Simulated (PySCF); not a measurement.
Isomers of C3H5N. Gas-phase values, no solvent. One relaxed conformer stands for each flexible species; it need not be the lowest. Strings in code marks are SMILES.

Computed with B3LYP-D3(BJ)/def2-TZVP run with PySCF 2.14.0. B3LYP has the VWN-RPA correlation part, as in Gaussian. Delta-SCF ions had no search for a lower state. Excitations are Tamm–Dancoff values on a coarser integration grid. The basis has no diffuse functions, so Rydberg states are missing or too high.

| species | S1 excitation (TDA) (eV) | vertical ionisation energy (Delta-SCF) (eV) | S1 oscillator strength |
|---|---|---|---|
| `NCC#C` | 6.32 | … | … |
| `C1=NCC1` | 5.26 | … | 0.001 |
| `C=C=NC` | 4.77 | 8.85 | 0.001 |
| `[H]/N=C\C=C` (C–C–C–N torsion 180°) | 4.59 | 10.02 | … |
| `C(=C)N=C` (C–C–N–C torsion 180°) | 4.44 | 9.54 | 0.001 |
| `C(=CC)=N` | 4.48 | 8.80 | … |
| `CCC#N` | … | 11.81 | 0.000 |
| `NC1C=C1` | 4.84 | 8.76 | 0.009 |

Problem. Fill in the missing entries.

Solution. 
- `NCC#C`, vertical ionisation energy (Delta-SCF) (eV): 9.55
- `NCC#C`, S1 oscillator strength: 0.057
- `C1=NCC1`, vertical ionisation energy (Delta-SCF) (eV): 9.80
- `[H]/N=C\C=C` (C–C–C–N torsion 180°), S1 oscillator strength: 0.004
- `C(=CC)=N`, S1 oscillator strength: 0.001
- `CCC#N`, S1 excitation (TDA) (eV): 7.73
